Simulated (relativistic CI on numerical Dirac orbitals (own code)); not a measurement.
## Hyperfine structure of Th⁷¹⁺, mass number 229

Computed by Dirac-Coulomb-Breit CI, separate exchange-only KLI orbitals for each configuration, a model potential for QED, unscaled Slater integrals (own radial code, finite nucleus).

Configuration list (outside the closed core [Ne]): 3s²3p⁶3d, 3s²3p⁵3d², 3s3p⁶3d², 3s²3p⁶4s, 3s²3p⁶4p, 3s²3p⁶4d, 3s²3p⁵3d4s, 3s²3p⁶4f, 3s²3p⁵3d4p, 3p⁶3d³, 3p⁵3d⁴, 3p⁵3d³4s. Double excitations out of closed p, d and f shells are left out; levels of such configurations are missing from the list, as are those of other unlisted configurations, and high levels can miss mixing partners. These lack a partner that the ground configuration has and come out too high: 3s²3p⁵3d4p.

Nuclear spin I = 5/2, μ = 0.46 μN, Q = 3.11 b (tables of Stone and Pyykkö). The electronic factors are computed for point nuclear moments, without core polarisation or the Bohr-Weisskopf and QED corrections.

| Level | E (10³ cm⁻¹) | A (MHz) | B (MHz) |
| --- | --- | --- | --- |
| 3s²3p⁶3d ²D3/2 | 0.0 | 41790 | 502000 |
| 3s²3p⁶3d ²D5/2 | 1552.7 | 15820 | 560000 |
| 3s²3p⁵3d² ⁴D°1/2 | 2691.4 | 8033 |  |
| 3s²3p⁵3d² ⁴G°9/2 | 4173.6 | 40440 | -2.52e+06 |
| 3s²3p⁵3d² ²H°11/2 | 4285.1 | 39140 | -1.74e+06 |

Levels with J = 0, under 50 % of one LS term, or S terms without an open s electron are left out. Small factors come from cancelling terms and can be off by tens of per cent or more.

At this charge energies of transitions that change n are usually good to better than 1 %, and those within a shell (Δn = 0) to a few per cent.

Question: Give the hyperfine levels of 3s²3p⁶3d ²D3/2 relative to its centre of gravity.

Answer: With K = F(F + 1) − I(I + 1) − J(J + 1), E = AK/2 + B[¾K(K + 1) − I(I + 1)J(J + 1)]/[2I(2I − 1)J(2J − 1)]: F = 1: 132000, F = 2: -186000, F = 3: -286500, F = 4: 282200 MHz.

LS names give the leading component of a level, which can be under half, so a name can repeat, a term be missing and a line seem to break the LS rules.

Timing: the calculation behind this took 0.36 s of wall time on one thread of Intel Xeon 6975P-C (Granite Rapids). The host was shared with other jobs.
